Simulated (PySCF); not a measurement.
Telling isomers of C$_{8}$H$_{11}$FSi apart by NMR

PySCF 2.14.0 with density-fitted response routines calculation with shieldings: GIAO PBE0/pcSseg-1 and geometry: GFN2-xTB; rapidly exchanging positions averaged, relativity neglected, isolated molecule, a single conformation.

Referencing at the same level of theory: ¹H and ¹³C vs TMS. Splittings of carbon signals by F and P are missing where no couplings were computed. Where no couplings were computed, multiplicities follow the n + 1 count of equivalent neighbours, and m marks all less simple cases (inequivalent or close neighbours, rings, F or P nearby). Shifts are as computed. Against solution values, carbons near 30 ppm lie about +3 ppm off and those near 130 ppm about +5 ppm. Of 1309 compounds with measured shifts, 239 miss one by over three times the rms of a fit or turn the order of signals round; such compounds aren't used in these exercises.

(1) Tabulate the signals of `C#C[Si@](F)(C#CC)C(C)C`, `C#C[Si@@H]1C[C@@H](C2CC2)[C@H]1F`, `F[C@@H]1CC[C@H]1C1=CC=C[SiH2]1`, `CC#C[C@@H]1[SiH2][C@@H]2C[C@H]1[C@@H]2F` and their relative energies.

(2) What is the quickest way to tell C#C[Si@@H]1C[C@@H](C2CC2)[C@H]1F from F[C@@H]1CC[C@H]1C1=CC=C[SiH2]1?

(3) What is the quickest way to tell F[C@@H]1CC[C@H]1C1=CC=C[SiH2]1 from CC#C[C@@H]1[SiH2][C@@H]2C[C@H]1[C@@H]2F?

(4) What is the quickest way to tell C#C[Si@](F)(C#CC)C(C)C from F[C@@H]1CC[C@H]1C1=CC=C[SiH2]1?

Results:

(1) 
| SMILES | carbon types | δC | δH | E rel. (kcal/mol) |
| --- | --- | --- | --- | --- |
| C#C[Si@](F)(C#CC)C(C)C | 3×C 2×CH 3×CH3 | 113.1, 101.2, 88.1, 82.0, 22.5, 18.1, 17.6, 5.7 | 2.11 (s, 3H), 1.89 (s, 1H), 1.25 (m, 1H), 1.19 (m, 3H), 1.06 (d, 3H) | 0.0 |
| C#C[Si@@H]1C[C@@H](C2CC2)[C@H]1F | 1×C 4×CH 3×CH2 | 107.6, 95.9, 87.4, 50.2, 18.2, 16.0, 8.9, 4.1 | 5.58 (m, 1H), 5.24 (m, 1H), 2.24 (d, 1H), 1.85 (m, 1H), 1.49 (m, 1H), 1.30 (m, 1H), 0.89 (m, 1H), 0.75 (m, 1H), 0.49 (m, 1H), 0.25 (m, 1H), 0.08 (m, 1H) | 52.4 |
| F[C@@H]1CC[C@H]1C1=CC=C[SiH2]1 | 1×C 5×CH 2×CH2 | 159.3, 156.7, 146.9, 132.1, 96.8, 50.7, 28.4, 19.2 | 7.24 (m, 1H), 6.73 (d, 1H), 6.13 (m, 1H), 4.77 (m, 1H), 4.70 (m, 1H), 4.56 (m, 1H), 3.54 (m, 1H), 2.31 (m, 1H), 2.26 (m, 1H), 2.23 (m, 1H), 1.49 (m, 1H) | 19.0 |
| CC#C[C@@H]1[SiH2][C@@H]2C[C@H]1[C@@H]2F | 2×C 4×CH 1×CH2 1×CH3 | 91.8, 87.7, 82.1, 50.5, 33.5, 21.1, 13.6, 5.1 | 4.92 (m, 1H), 4.34 (m, 1H), 3.96 (m, 1H), 2.72 (m, 1H), 2.42 (m, 1H), 2.21 (m, 1H), 2.00 (s, 3H), 1.44 (m, 1H), 1.27 (m, 1H) | 34.4 |

Energies are electronic energies at PBE0/pcSseg-1 on these geometries, without zero-point or thermal terms, each for the one conformer computed, which needn't be the lowest.

(2) Both give the same number of carbon signals, but DEPT or the intensities differ. The first has an alkyne carbon (C) at 87.4 ppm, the second a fully substituted alkene carbon (C) at 159.3 ppm. Their most deshielded carbons lie at 107.6 and 159.3 ppm. In the proton spectra the most deshielded non-exchanging signals are 5.58 (m, 1H) and 7.24 (m, 1H).

(3) Both give the same number of carbon signals, but DEPT or the intensities differ. The first has a fully substituted alkene carbon (C) at 159.3 ppm, the second an alkyne carbon (C) at 87.7 ppm. Their most deshielded carbons lie at 159.3 and 91.8 ppm. In the proton spectra the most deshielded non-exchanging signals are 7.24 (m, 1H) and 4.92 (m, 1H).

(4) Both give the same number of carbon signals, but DEPT or the intensities differ. The first has an alkyne carbon (C) at 88.1 ppm, the second an sp3 CH2 in a ring at 28.4 ppm. Their most deshielded carbons lie at 113.1 and 159.3 ppm. In the proton spectra the most deshielded non-exchanging signals are 2.11 (s, 3H) and 7.24 (m, 1H).

Cost: 4 timed runs behind this (PBE0/pcSseg-1 NMR shielding; inputs of 21 atoms) took 40 to 98 s of wall time each, on one thread of Arm Neoverse N1 or Arm Neoverse V2. The hosts were shared, so the times are rough.
